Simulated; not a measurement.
A nudged elastic band was laid between two geometries of C2H3BOS (8 atoms, charge 0, multiplicity 1).

All numbers below come from RKS PBE0-D4/6-31G.

```
movable images  : 5
climbing image  : yes
spring          : 5.0 eV/Å²
optimiser       : quadratic models (default)
start path      : through a guess of the saddle point
force threshold : 0.05 eV/Å
iteration limit : 47
end points      : relaxed
```

Image 0:

```xyz
8
Properties=species:S:1:pos:R:3
C -0.160 1.570 1.400
C 0.541 0.694 0.931
S 1.532 -0.573 0.242
B 0.304 -1.233 -1.009
O -0.936 -0.706 -1.143
H -0.750 2.345 1.829
H 0.666 -2.138 -1.680
H -1.196 0.042 -0.570
```

Image 6:

```xyz
8
Properties=species:S:1:pos:R:3
C -0.463 1.247 0.941
C 0.706 0.671 0.978
S 2.139 -0.070 0.989
B -0.139 -1.613 -1.582
O -1.050 -0.835 -1.352
H -0.723 2.057 1.615
H 0.728 -2.362 -1.805
H -1.198 0.904 0.216
```

(1) What changes between the two ends?

(2) What energy profile does the band end with?

(3) What is the geometry of the highest image?

(4) What are the harmonic wavenumbers there?

The band took 25 iterations and roughly 12 core-minutes.

Answers

(1) Bonds broken: S3–B4, O5–H8. Bonds formed: C1–H8. C2H3BOS becomes BHO + C2H2S.

(2) It converged. The highest image is number 3 of 0 to 6, 1.16 eV above the first end and 0.82 eV above the last; the last end lies 0.33 eV above the first. A vibrational analysis at the climbing image gives one clearly imaginary mode, 839i cm⁻¹: a first-order saddle point. The orbitals stay closed-shell, which can raise the energy where a bond breaks towards radicals; this wasn't checked here. Limits of this set-up: no polarisation functions.

```csv
image,path coordinate (Å),energy (eV),S3–B4 (Å),O5–H8 (Å),C1–H8 (Å)
0,0.00,0.00,1.87,0.98,2.70
1,0.48,0.05,1.89,0.98,2.31
2,0.96,0.32,1.95,1.02,1.83
3,1.44,1.16,2.24,1.41,1.27
4,1.97,0.71,2.79,1.77,1.12
5,2.50,0.38,3.31,2.12,1.09
6,3.03,0.33,3.76,2.35,1.09
```

(3) 
```xyz
8
Properties=species:S:1:pos:R:3
C -0.371 1.206 0.950
C 0.736 0.592 0.933
S 1.755 -0.592 0.334
B 0.093 -1.172 -1.059
O -0.975 -0.487 -0.956
H -0.910 2.002 1.427
H 0.577 -2.065 -1.657
H -0.904 0.517 0.028
```

(4) 839i, 243, 289, 389, 430, 492, 524, 627, 730, 809, 898, 979, 1035, 1548, 1661, 1952, 2811, 3403 cm⁻¹.

The run took 13 min on 1 CPU thread of a shared host.
